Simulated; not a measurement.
The numbers below are computed, except where a source is named.
Species: Fr III. Configuration: [Hg] 6p4 5f1 (not the ground configuration).

Level of theory: scalar-relativistic Kohn-Sham, PBEsol, spin-polarised, spherical densities, point nucleus; open shells are filled with parallel spins first (spin-orbit coupling, left out, can overturn this in heavy ions) (a radial shooting solver on a logarithmic mesh with Libxc functionals).

Energy parts (hartree):
total: -24250.7816
kinetic: 27942.1883
electron-nucleus: -60892.4108
Hartree: 9120.6790
exchange-correlation: -421.2381

Orbitals (lengths in bohr, moments of r in powers of bohr; r(max) is where P^2 peaks):
[
 {"orbital": "1s up", "occ.": "1", "eigenvalue (hartree)": "-3726.547", "r(max)": "0.008944", "<r>": "0.01479", "<1/r>": "111.6"},
 {"orbital": "1s down", "occ.": "1", "eigenvalue (hartree)": "-3726.545", "r(max)": "0.008944", "<r>": "0.01479", "<1/r>": "111.6"},
 {"orbital": "2s up", "occ.": "1", "eigenvalue (hartree)": "-682.2567", "r(max)": "0.05251", "<r>": "0.06219", "<1/r>": "26.25"},
 {"orbital": "2s down", "occ.": "1", "eigenvalue (hartree)": "-682.2558", "r(max)": "0.05251", "<r>": "0.06219", "<1/r>": "26.25"},
 {"orbital": "2p up", "occ.": "3", "eigenvalue (hartree)": "-576.6159", "r(max)": "0.04427", "<r>": "0.05720", "<1/r>": "22.50"},
 {"orbital": "2p down", "occ.": "3", "eigenvalue (hartree)": "-576.6143", "r(max)": "0.04427", "<r>": "0.05720", "<1/r>": "22.50"},
 {"orbital": "3s up", "occ.": "1", "eigenvalue (hartree)": "-168.7638", "r(max)": "0.1483", "<r>": "0.1605", "<1/r>": "9.706"},
 {"orbital": "3s down", "occ.": "1", "eigenvalue (hartree)": "-168.7617", "r(max)": "0.1483", "<r>": "0.1605", "<1/r>": "9.706"},
 {"orbital": "3p up", "occ.": "3", "eigenvalue (hartree)": "-139.0070", "r(max)": "0.1497", "<r>": "0.1635", "<1/r>": "8.637"},
 {"orbital": "3p down", "occ.": "3", "eigenvalue (hartree)": "-139.0047", "r(max)": "0.1497", "<r>": "0.1635", "<1/r>": "8.637"},
 {"orbital": "3d up", "occ.": "5", "eigenvalue (hartree)": "-111.0162", "r(max)": "0.1221", "<r>": "0.1484", "<1/r>": "8.064"},
 {"orbital": "3d down", "occ.": "5", "eigenvalue (hartree)": "-111.0142", "r(max)": "0.1221", "<r>": "0.1484", "<1/r>": "8.064"},
 {"orbital": "4s up", "occ.": "1", "eigenvalue (hartree)": "-41.29774", "r(max)": "0.3315", "<r>": "0.3502", "<1/r>": "4.211"},
 {"orbital": "4s down", "occ.": "1", "eigenvalue (hartree)": "-41.29506", "r(max)": "0.3316", "<r>": "0.3502", "<1/r>": "4.211"},
 {"orbital": "4p up", "occ.": "3", "eigenvalue (hartree)": "-31.56208", "r(max)": "0.3520", "<r>": "0.3752", "<1/r>": "3.747"},
 {"orbital": "4p down", "occ.": "3", "eigenvalue (hartree)": "-31.55936", "r(max)": "0.3520", "<r>": "0.3752", "<1/r>": "3.747"},
 {"orbital": "4d up", "occ.": "5", "eigenvalue (hartree)": "-21.03733", "r(max)": "0.3562", "<r>": "0.3915", "<1/r>": "3.380"},
 {"orbital": "4d down", "occ.": "5", "eigenvalue (hartree)": "-21.03435", "r(max)": "0.3562", "<r>": "0.3914", "<1/r>": "3.380"},
 {"orbital": "4f up", "occ.": "7", "eigenvalue (hartree)": "-9.60934", "r(max)": "0.3141", "<r>": "0.3971", "<1/r>": "3.019"},
 {"orbital": "4f down", "occ.": "7", "eigenvalue (hartree)": "-9.60587", "r(max)": "0.3141", "<r>": "0.3971", "<1/r>": "3.019"},
 {"orbital": "5s up", "occ.": "1", "eigenvalue (hartree)": "-8.78097", "r(max)": "0.7034", "<r>": "0.7495", "<1/r>": "1.843"},
 {"orbital": "5s down", "occ.": "1", "eigenvalue (hartree)": "-8.77237", "r(max)": "0.7034", "<r>": "0.7493", "<1/r>": "1.844"},
 {"orbital": "5p up", "occ.": "3", "eigenvalue (hartree)": "-5.90373", "r(max)": "0.7824", "<r>": "0.8477", "<1/r>": "1.589"},
 {"orbital": "5p down", "occ.": "3", "eigenvalue (hartree)": "-5.89345", "r(max)": "0.7823", "<r>": "0.8469", "<1/r>": "1.590"},
 {"orbital": "5d up", "occ.": "5", "eigenvalue (hartree)": "-2.74904", "r(max)": "0.9075", "<r>": "1.035", "<1/r>": "1.271"},
 {"orbital": "5d down", "occ.": "5", "eigenvalue (hartree)": "-2.73054", "r(max)": "0.9066", "<r>": "1.030", "<1/r>": "1.276"},
 {"orbital": "6s up", "occ.": "1", "eigenvalue (hartree)": "-1.67626", "r(max)": "1.573", "<r>": "1.734", "<1/r>": "0.7484"},
 {"orbital": "6s down", "occ.": "1", "eigenvalue (hartree)": "-1.61191", "r(max)": "1.561", "<r>": "1.723", "<1/r>": "0.7558"},
 {"orbital": "6p up", "occ.": "3", "eigenvalue (hartree)": "-1.04820", "r(max)": "1.899", "<r>": "2.132", "<1/r>": "0.5976"},
 {"orbital": "6p down", "occ.": "1", "eigenvalue (hartree)": "-0.97475", "r(max)": "1.888", "<r>": "2.138", "<1/r>": "0.5983"},
 {"orbital": "5f up", "occ.": "1", "eigenvalue (hartree)": "-0.30564", "r(max)": "1.737", "<r>": "2.632", "<1/r>": "0.5222"}
]

The highest occupied level is 5f up at -8.317 eV. Summed over all electrons, <r^2> = 60.31 bohr^2, which gives a Langevin (diamagnetic) susceptibility term of -47.8 x 10^-6 cm^3/mol. The density falls to 0.001 e/bohr^3 at r = 4.14 bohr. Spin moment in Bohr magnetons: 3.

The calculation behind this took 0.37 s on one thread (processor not recorded).
